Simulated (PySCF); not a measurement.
## Correlation energy of Po²⁺ (polonium, charge +2)

[Xe] 4f14 5d10 6s2 6p1 6d1, one real determinant (an excited configuration). Computed with PySCF 2.14 in x2c-TZVPPall with one added diffuse shell each of s, p, d, f type (12s8p7d4f, 99 functions), with scalar relativity by spin-free X2C-1e. Frozen: [Xe] 4f14 5d10; 4 electrons correlated.

MP2 pair energies summed by pair of shells (mhartree):

```
 pair  energy  share (%)
6s-6s  -15.64       33.4
6s-6d  -15.10       32.3
6s-6p  -12.60       26.9
6p-6d   -3.45        7.4
```

Total MP2 correlation energy: -46.80 mhartree.

Same-spin part -9.05 and opposite-spin part -37.75 mhartree; SCS-MP2 scales them by 1/3 and 6/5 to -48.32 mhartree.

The reference is one real determinant that mixes LS terms of this configuration.
